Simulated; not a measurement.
Someone meant to run SVWN5/3-21G on H₆NSi₂, doublet, at a GFN2-xTB geometry.

The input:
Input:
```yaml
crystal:
  periodic: [false, false, false]
  atoms:
    - {symbol: Si, position_ang: [1.53770198, -0.33145031, -0.39598930]}
    - {symbol: N, position_ang: [0.16585861, 0.52325385, 0.24034041]}
    - {symbol: Si, position_ang: [-1.50779748, 0.09043128, 0.19652068]}
    - {symbol: H, position_ang: [1.22171949, -1.75178345, -0.39037341]}
    - {symbol: H, position_ang: [2.69248757, 0.05722865, 0.40981892]}
    - {symbol: H, position_ang: [0.22325851, 0.80965602, 0.31757973]}
    - {symbol: H, position_ang: [-1.63303918, -1.25380140, 0.76017233]}
    - {symbol: H, position_ang: [-2.02039665, 0.09245924, -1.17871708]}
    - {symbol: H, position_ang: [-2.19763622, 1.08945876, 1.01147203]}
basis:
  gaussian:
    orbitals: 3-21G.json
hamiltonian:
  xc: {name: SVWN5}
magnetization: {spin_polarized: true, initial_magnetization: 1}
```
The basis file holds 3-21G in the JSON format of the Basis Set Exchange.

What the program printed (banner, timings and long lists left out):

```
Functional definition: SVWN5
543 factors; integrals over basis functions are off by at most 2.9e-4 eV
mean field evaluation 1: about -17049.7283 eV, gradient 7.9e1 eV
mean field evaluation 2: about -16928.5307 eV, gradient 1.4e2 eV
mean field evaluation 4: about -17073.4054 eV, gradient 9.1e0 eV
mean field evaluation 8: about -17074.0323 eV, gradient 3.2e-1 eV
mean field evaluation 16: about -17074.0330 eV, gradient 3.8e-5 eV
mean field -17074.03297870 eV, -627.4591387719 hartree, gradient 3.8e-5 eV, S^2 0.750516; 0 other end points of the search recorded, 0 dependent functions left out
reference -17074.03301062 eV, -627.4591399451 hartree; 21, 20 occupied and 26, 27 virtual orbitals, 543 factors
Total energy: -17074.03301062 eV, -627.4591399451 hartree
```

Problem. What went wrong, and how is it mended?

Solution. Two atoms were placed far too close. The run ends without an error, but with the wrong result: -627.45914 Eh against -631.11140 Eh for the correct input (3.65 Eh). Mend: move them back to a bonding distance.
```diff
-    - {symbol: H, position_ang: [0.22325851, 0.80965602, 0.31757973]}
+    - {symbol: H, position_ang: [0.35719161, 1.47792775, 0.49780482]}
```
